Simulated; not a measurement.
Reaction (redistribution): `CC[O][GeH]([O]C)[O]C` + `[SiH3][SbH][Cl]` → `C[O][GeH]([Cl])[O]C` + `CC[O][SbH][SiH3]`

Program: an electronic-structure code. Geometries: PBE0-D4/def2-TZVP. ΔE: electronic, gas phase. CCSD(T)/CBS is the MP2 limit (def2-TZVPP, def2-QZVPP) plus CCSD(T) − MP2 in def2-TZVPP, frozen cores. Functionals use def2-TZVPP. def2 core potentials past Kr. For Ge, Sb outer-core shells are correlated without core-valence functions, which leaves a few kJ/mol of doubt a bond. Scalar relativity is left out up to krypton. Each species was taken in one conformer, which may not be the lowest.

```json
{"species": "`CC[O][GeH]([O]C)[O]C`", "PBE0-D4 energy (Eh)": "-2461.83719"}
{"species": "`[SiH3][SbH][Cl]`", "PBE0-D4 energy (Eh)": "-992.13938"}
{"species": "`C[O][GeH]([Cl])[O]C`", "PBE0-D4 energy (Eh)": "-2767.59369"}
{"species": "`CC[O][SbH][SiH3]`", "PBE0-D4 energy (Eh)": "-686.37245"}
```

Question: Work out ΔE.

Answer: ΔE = (-2767.59369) + (-686.37245) − (-2461.83719) − (-992.13938) = 0.01043 Eh = +6.5 kcal/mol. CCSD(T)/CBS gives +6.7 kcal/mol.

Largest T1 diagnostic among the species: 0.014.

From PBE to PBE0 (25 % exact exchange), in def2-TZVPP and without D4, ΔE moves by +1.3 kcal/mol. In def2-TZVPP, CCSD(T) changes the Hartree–Fock value by −3.0 kcal/mol (the triples alone add −0.7 kcal/mol) and MP2 changes it by −3.4 kcal/mol.

Wall times of runs on species here (7 to 20 atoms): PBE0-D4/def2-TZVPP single point (4 runs), 0.9 to 6.5 s each on 2 to 6 threads, plus one NVIDIA H100 GPU for 3 of the runs; PBE0-D4/def2-TZVP vibrational analysis, 32 s on 4 threads. They ran on AMD EPYC 7R13 or AMD EPYC 9R45 (where recorded). Some hosts and some GPUs were shared with other jobs. The program was a development build.
